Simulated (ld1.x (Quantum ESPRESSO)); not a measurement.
Building the RRKJ potential for cerium (PBEsol, scalar-relativistic).

- Element: Ce
- Generator: ld1.x (Quantum ESPRESSO) 7.5
- Type: norm-conserving RRKJ (Kleinman–Bylander form)
- Functional: PBEsol
- Relativity: scalar-relativistic
- Frozen core: [Kr] 4d10
- Valence charge: 12
- Reference configuration: 4f1 5s2 5p6 5d1 6s1.5 6p0.5
- Partial waves: 5s (bound): rc 1.85 bohr; 5p (bound): rc 1.65 bohr; 5d (bound): rc 2.10 bohr; 4f (bound): rc 1.15 bohr
- Local potential: all-electron potential smoothed inside 1.15 bohr (lloc = -1)
- Core correction: a·sin(br)/r model core, default radius (core density twice the valence density)
- rho0: 0.02

Occupied shells without a wave of their own: 6p, 6s. They enter only through the test configuration that unscreens the potential, and ld1.x also counts them in the model core charge.

All-electron outer shells of the reference configuration (PBEsol, scalar-relativistic, ld1.x):

```csv
shell,level (eV),outermost node (bohr),outermost maximum (bohr)
4p,-211.39,0.33,0.62
4d,-110.98,0.31,0.66
5s,-41.20,0.75,1.37
5p,-23.80,0.81,1.55
4f,-6.00,–,0.71
6s,-4.10,1.81,3.72
5d,-3.53,0.92,2.15
6p,-1.61,2.15,4.84
```

Question: Does this generation succeed?

Answer: No. ld1.x (Quantum ESPRESSO) 7.5 stopped with "compute_phi: phi has nodes before r_c": the RRKJ expansion in Bessel functions gave a pseudo-wave with a node inside its radius. Before that it printed "This function has    1 nodes for 0 < r <    1.632".

The calculation behind this lasted 0.13 s of wall time on one thread (processor not recorded).
